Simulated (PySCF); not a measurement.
**Removing the step error of a finite difference**

System: C$_{2}$H$_{8}$N$_{2}$Si (SMILES C=C[SiH](N)N), singlet, at a GFN2-xTB geometry. Level: PBE0/6-31G, polarisability run with PySCF. Sums are taken with unrounded values, so a last digit can differ.

Second differences of the energy in a field along z gave a polarisability along z of 55.790 bohr³ at step 0.02 and 56.729 bohr³ at step 0.05 (atomic units).

Task: Extrapolate to zero step.

Result: The leading error of a symmetric difference goes as h², so A(h) = A0 + c h². Then c = (56.729 - (55.790))/(0.05² - 0.02²) = 447 (atomic units) and A0 = 55.790 - c × 0.02² = 55.611 bohr³. The analytic value from the same program and level is 55.636 bohr³: the smaller step missed it by 0.154, the extrapolation by -0.025.
